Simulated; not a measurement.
Molecule: C2H9OSi2, charge 0, multiplicity 2. It need not be the lowest isomer of its formula. SMILES: C[SiH2]O[SiH2][CH2]
Structure (B3LYP-D3(BJ)/def2-TZVP minimum search):
```xyz
14

C      2.7245     0.8325     0.2622
Si     1.5882    -0.5895     0.0418
O      0.0474    -0.0382     0.0129
Si    -1.5480    -0.3890    -0.1437
C     -2.5288     1.1905    -0.0437
H      3.8018     0.7139     0.3106
H      2.3723     1.8536     0.3542
H      1.7514    -1.5646     1.1519
H      1.8886    -1.3061    -1.2256
H     -1.7749    -1.0611    -1.4476
H     -1.9518    -1.3215     0.9383
H     -2.2399     1.8794    -0.8398
H     -2.3677     1.6889     0.9141
H     -3.5973     0.9849    -0.1439
```
Charge 0, spin multiplicity 2.

Computed values are from the program. Correlated levels leave the core frozen unless marked. Open shells are spin-unrestricted. No spin-orbit coupling. Non-relativistic. Basis-set limits of correlation are two-point, X^-3; Hartree-Fock from the larger set.

```json
{
 "atomisation energy De": "5036.0 kJ/mol at CCSD(T)/CBS(cc-pV(T+d)Z,cc-pV(Q+d)Z)",
 "total_energy": "-734.8796 Eh at CCSD(T)/CBS(cc-pV(T+d)Z,cc-pV(Q+d)Z)",
 "dipole_moment": "0.83 D at CCSD(T)/aug-cc-pV(D+d)Z",
 "T1 diagnostic": "0.011 at CCSD/cc-pV(Q+d)Z"
}
```
